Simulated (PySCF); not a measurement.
**The second ionisation energy along the halogens**

All values are computed (PySCF 2.14, energy differences of UHF-based or UKS calculations, no spin-orbit coupling). Values in eV. The last column holds reference values (NIST; (s) semi-empirical, (t) theoretical, else measured). Unmarked ones compare directly (S terms, centres of terms, or small fine structure); those marked * lie between the lowest fine-structure levels and include a spin-orbit shift.

```tsv
element	configurations	UHF	CCSD (valence)	LDA	PBE	PBE0	r2SCAN	reference
F (aug-cc-pVTZ with one added diffuse shell each of s, p, d, f type, non-relativistic)	[He] 2s2 2p4 → [He] 2s2 2p3	33.392	34.658	35.258	35.424	35.254	35.111	34.950
Cl (aug-cc-pV(T+d)Z with one added diffuse shell each of s, p, d, f type, non-relativistic)	[Ne] 3s2 3p4 → [Ne] 3s2 3p3	22.594	23.487	23.965	23.849	23.844	23.813	23.771
Br (aug-cc-pVTZ-PP with one added diffuse shell each of s, d, f type with ECP10MDF, ECP)	[Ar] 3d10 4s2 4p4 → [Ar] 3d10 4s2 4p3	20.231	21.054	21.568	21.303	21.329	21.401	21.409
I (aug-cc-pVTZ-PP with one added diffuse shell each of d, f type with ECP28MDF, ECP)	[Kr] 4d10 5s2 5p4 → [Kr] 4d10 5s2 5p3	17.662	18.413	19.012	18.704	18.722	18.733	18.750
At (aug-cc-pVTZ-PP with one added diffuse shell each of d, f type with ECP60MDF, ECP)	[Xe] 4f14 5d10 6s2 6p4 → [Xe] 4f14 5d10 6s2 6p3	16.642	17.383	18.059	17.720	17.721	17.667	17.88 ± 0.02 (s) *
```

Q: Which of these methods has the smallest mean absolute error against the measured values here?

A: r2SCAN, with 0.057 eV.

```
        method  elements  mean error (eV)  mean absolute error (eV)  largest error (eV)
           UHF         4           -1.250                     1.250              -1.558
CCSD (valence)         4           -0.317                     0.317              -0.355
           LDA         4            0.231                     0.231               0.309
           PBE         4            0.100                     0.176               0.474
          PBE0         4            0.068                     0.121               0.304
        r2SCAN         4            0.045                     0.057               0.161
```

For At a determinant mixes LS terms or the coupling is close to jj, so these rows are model values.

Errors include the incompleteness of the basis and the frozen core.

"Valence" correlates the outer s and p shells and, in groups 3 to 12 and the f block, the outer d or f shell, open or full, or the next shell where the ion has no valence electron left; the wider scheme adds the next inner shell.
